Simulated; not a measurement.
I+, 52 electrons, occupied as [Kr] 4d10 5s2 5p3.75 4f0.25 (fractional occupations, a model configuration). Calculated with a radial shooting solver on a logarithmic mesh with Libxc functionals: scalar-relativistic Kohn-Sham, LDA (Slater exchange, Perdew-Wang correlation), spin-polarised, spherical densities, finite nucleus; open shells are filled with parallel spins first (spin-orbit coupling, left out, can overturn this in heavy ions); Fermi nuclear charge, rms radius 4.75 fm.

Unscreened Slater integrals over Kohn-Sham orbitals (eV). They are taken over the spin-up orbitals. Empty in this configuration: 6s.

integral      value
F0(4f,4f)    2.2200
F2(4f,4f)    1.1915
F4(4f,4f)   0.78778
F6(4f,4f)   0.58085
F0(4f,5p)    2.8626
F2(4f,5p)   0.32396
G2(4f,5p)  0.098247
G4(4f,5p)  0.063348
F0(4f,5s)    2.8705
G3(4f,5s)  0.050056
F0(4f,4d)    2.8853
F2(4f,4d)  0.078703
F4(4f,4d)  0.018041
G1(4f,4d)  0.025757
G3(4f,4d)  0.014724
G5(4f,4d)  0.010045
F0(4f,6s)    2.7583
G3(4f,6s)   0.43865
F0(5p,5p)    10.770
F2(5p,5p)    5.7931
F0(5p,5s)    11.650
G1(5p,5s)    7.6825
F0(5p,4d)    13.520
F2(5p,4d)    3.6969
G1(5p,4d)    1.1576
G3(5p,4d)    1.0697
F0(5p,6s)    6.1451
G1(5p,6s)   0.59442
F0(5s,5s)    12.858
F0(5s,4d)    15.740
G2(5s,4d)    1.9439
F0(5s,6s)    6.2844
G0(5s,6s)   0.31760
F0(4d,4d)    26.639
F2(4d,4d)    13.449
F4(4d,4d)    8.9135
F0(4d,6s)    6.6538
G2(4d,6s)   0.22365
F0(6s,6s)    4.9732

Derived for the open shells (J is the average intra-shell exchange parameter used in DFT+U). 5p: J = F2/5 = 1.159 eV. 4f: F4/F2 = 0.661, F6/F2 = 0.488, J = (286 F2 + 195 F4 + 250 F6)/6435 = 0.09939 eV.

Timing: the calculation behind this took 0.26 s (wall time) on one thread (processor not recorded).
